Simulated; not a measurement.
Reaction (substitution at a C–C bond): `C#CCCCC` + `C[Se][SiH](O)F` → `CO[SiH](F)[Se]C` + `C#CCCC`

Gas-phase electronic energies from the program, PBE0-D4/def2-TZVP geometries. CCSD(T)/CBS adds triple-zeta CCSD(T) − MP2 to the extrapolated MP2 energy (def2 sets, frozen cores). Functionals use def2-TZVPP. B3LYP here is the variant with VWN-RPA as its local correlation; programs differ in this. For Se outer-core shells are correlated without core-valence functions, which leaves a few kJ/mol of doubt a bond. Scalar relativity is left out up to krypton. One conformer a species, not always the lowest.

`C#CCCCC`:

```xyz
16

C    -0.918   -0.876   -2.825
C    -0.159   -0.211   -2.174
C     0.761    0.574   -1.368
C     0.839    0.107    0.087
C    -0.471    0.254    0.841
C    -0.375   -0.228    2.278
H    -1.590   -1.460   -3.407
H     1.755    0.529   -1.825
H     0.453    1.625   -1.400
H     1.621    0.686    0.591
H     1.160   -0.939    0.108
H    -1.252   -0.301    0.313
H    -0.779    1.306    0.824
H    -0.103   -1.286    2.320
H     0.384    0.329    2.834
H    -1.326   -0.110    2.803
```

`C[Se][SiH](O)F`:

```xyz
10

C    -1.393    1.018    0.342
Se   -1.244   -0.657   -0.669
Si    1.010   -0.689   -0.676
O     1.648   -0.745    0.824
F     1.399   -1.988   -1.513
H    -0.920    0.918    1.316
H    -0.947    1.837   -0.218
H    -2.458    1.202    0.467
H     1.623    0.494   -1.308
H     1.283   -1.388    1.435
```

`CO[SiH](F)[Se]C`:

Cartesian coordinates in Å:
```
C 1.767 -1.004 1.582
O 0.622 -1.558 0.969
Si -0.545 -0.730 0.206
F -1.615 -1.820 -0.234
Se 0.325 0.377 -1.552
C -1.186 1.604 -1.787
H 1.493 -0.389 2.445
H 2.395 -1.828 1.924
H 2.339 -0.391 0.880
H -1.259 0.230 1.082
H -1.997 1.101 -2.306
H -1.521 1.977 -0.821
H -0.818 2.433 -2.388
```

`C#CCCC`:

Cartesian coordinates in Å:
```
C 1.792 2.414 -0.274
C 0.920 1.646 0.029
C -0.121 0.695 0.376
C 0.049 -0.660 -0.311
C -1.051 -1.633 0.070
H 2.562 3.099 -0.540
H -1.096 1.120 0.114
H -0.131 0.556 1.464
H 1.028 -1.071 -0.045
H 0.063 -0.508 -1.394
H -0.918 -2.596 -0.427
H -1.063 -1.815 1.149
H -2.035 -1.248 -0.211
```

```
             level  ΔE (kcal/mol)  difference from CCSD(T)/CBS
            PBE-D4           13.7                         -0.9
         r2SCAN-D4           13.9                         -0.7
           PBE0-D4           14.1                         -0.5
          B3LYP-D4           12.5                         -2.1
           ωB97X-V           13.4                         -1.2
           ωB97M-V           14.1                         -0.5
            B2PLYP           13.3                         -1.3
               PBE           13.5                         -1.1
            r2SCAN           13.8                         -0.8
              PBE0           13.9                         -0.7
             B3LYP           12.2                         -2.4
     HF/def2-TZVPP           11.3                         -3.3
    MP2/def2-TZVPP           15.6                          1.0
SCS-MP2/def2-TZVPP           14.2                         -0.4
   CCSD/def2-TZVPP           14.0                         -0.6
CCSD(T)/def2-TZVPP           14.2                         -0.4
     HF/def2-QZVPP           11.1                         -3.5
    MP2/def2-QZVPP           15.7                          1.1
SCS-MP2/def2-QZVPP           14.4                         -0.2
      HF/CBS(def2)           11.1                         -3.5
     MP2/CBS(def2)           15.9                          1.3
    CCSD/CBS(def2)           14.4                         -0.2
       CCSD(T)/CBS           14.6                            0
```

Largest T1 diagnostic among the species: 0.011.

In def2-TZVPP, CCSD(T) changes the Hartree–Fock value by +2.9 kcal/mol (the triples alone add +0.2 kcal/mol) and MP2 changes it by +4.3 kcal/mol.

CCSD(T)/CBS has its own doubt, a few kJ/mol and more with outer-core shells, so smaller differences from it don't rank the levels.

Wall-clock times of runs on species here (10 to 16 atoms): PBE-D4/def2-TZVPP single point (4 runs), 2.4 to 3 s each on 2 to 4 threads, plus one NVIDIA H100 GPU for 2 of the runs; r2SCAN-D4/def2-TZVPP single point (4 runs), 2.7 to 4.6 s each on 2 to 4 threads, plus one NVIDIA H100 GPU for 2 of the runs; wB97X-V/def2-TZVPP single point (4 runs), 3.9 to 8 s each on 2 to 4 threads, plus one NVIDIA H100 GPU for 2 of the runs; wB97M-V/def2-TZVPP single point (4 runs), 6.5 to 12 s each on 2 to 4 threads, plus one NVIDIA H100 GPU for 2 of the runs; PBE0-D4/def2-TZVP relaxation (4 runs), 10 s to 1.7 min each on 2 to 4 threads, plus one NVIDIA H100 GPU for 2 of the runs; PBE0-D4/def2-TZVP vibrational analysis (2 runs), 1.8 to 2.6 min each on 2 to 4 threads, plus one NVIDIA H100 GPU for one of the runs. They ran on various AMD EPYC and Arm Neoverse processors. The hosts and some GPUs were shared with other jobs. The program was a development build.
